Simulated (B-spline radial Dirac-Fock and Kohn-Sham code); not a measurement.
Binding energies of At²³⁺

System: the At²³⁺ ion, [Kr] 4d10 4f14 5s2; nuclear rms radius 5.5391 fm (A = 210).

The run's input, task.json:

```json
{"items": [{
  "Z": 85,
  "q": 23,
  "cfg": [[1, 0, 2], [2, 0, 2], [2, 1, 6], [3, 0, 2], [3, 1, 6], [3, 2, 10], [4, 0, 2], [4, 1, 6], [4, 2, 10], [4, 3, 14], [5, 0, 2]],
  "A": 210,
  "rrms": 5.5391,
  "do": ["binding"]
}]}
```

Run with: `python xray_run.py task.json out`

These are calculated numbers from a radial atomic solver; the model is Dirac-Fock (average of configuration) total-energy differences with a finite nucleus, the Breit interaction including its frequency dependence, and self-energy and vacuum-polarisation corrections. Correlation energy is missing from these numbers. Energies are counted from the vacuum level.

All terms are in eV, carry their sign (relaxation lowers the binding energy) and add up to the binding energy; ⟨r⟩ is the mean radius of the orbital in the initial state.

| subshell | −ε (Koopmans) | relaxation | Gaunt | retardation | self-energy | vacuum polarisation | binding energy | ⟨r⟩ (bohr) |
| --- | --- | --- | --- | --- | --- | --- | --- | --- |
| 1s | 96978.1 | -84.70 | -402.96 | 38.10 | -249.55 | 55.88 | 96334.8 | 0.015 |
| 2s | 18212.4 | -46.34 | -47.13 | 3.54 | -38.77 | 8.26 | 18091.9 | 0.064 |
| 2p1/2 | 17507.8 | -51.45 | -80.16 | 8.12 | -2.04 | 0.69 | 17383.0 | 0.052 |
| 2p3/2 | 14902.4 | -46.88 | -52.78 | 12.00 | -3.37 | -0.27 | 14811.1 | 0.061 |
| 3s | 4944.8 | -21.84 | -9.23 | 0.69 | -9.08 | 1.90 | 4907.3 | 0.165 |
| 3p1/2 | 4627.3 | -23.15 | -15.77 | 1.38 | -0.69 | 0.17 | 4589.3 | 0.156 |
| 3p3/2 | 4031.8 | -20.72 | -10.06 | 2.41 | -0.87 | -0.08 | 4002.5 | 0.172 |
| 3d3/2 | 3522.8 | -23.86 | -7.22 | 0.72 | 0.60 | -0.09 | 3492.9 | 0.150 |
| 3d5/2 | 3398.5 | -23.03 | -5.10 | 0.78 | 0.28 | -0.08 | 3371.3 | 0.155 |
| 4s | 1623.9 | -5.35 | -2.30 | 0.20 | -2.36 | 0.49 | 1614.6 | 0.361 |
| 4p1/2 | 1482.6 | -5.46 | -3.81 | 0.35 | -0.14 | 0.04 | 1473.5 | 0.362 |
| 4p3/2 | 1330.1 | -4.39 | -2.31 | 0.61 | -0.19 | -0.03 | 1323.8 | 0.394 |
| 4d3/2 | 1102.6 | -4.57 | -1.38 | 0.15 | 0.17 | -0.03 | 1096.9 | 0.393 |
| 4d5/2 | 1073.6 | -4.23 | -0.89 | 0.16 | 0.09 | -0.03 | 1068.7 | 0.403 |
| 4f5/2 | 776.1 | -4.70 | -0.19 | -0.01 | 0.13 | -0.02 | 771.3 | 0.397 |
| 4f7/2 | 769.2 | -4.52 | 0.03 | -0.01 | 0.11 | -0.02 | 764.8 | 0.402 |
| 5s | 696.6 | -0.48 | -0.69 | 0.06 | -0.66 | 0.14 | 695.0 | 0.724 |

For the deepest level, K (1s), the Breit terms make up -0.379 % of the binding energy, QED -0.201 % and orbital relaxation -0.088 %.

Spin-orbit splittings: 2p 2571.8 eV, 3p 586.8 eV, 3d 121.6 eV, 4p 149.7 eV, 4d 28.22 eV, 4f 6.59 eV.

Going to the tabulated ground configuration of the next ion removes an electron from O1 (5s), computed at 695.0 eV. NIST lists 720 ± 40 eV as the ionisation energy of this species (theoretical), +25.05 eV from the computed value, within the stated uncertainty.
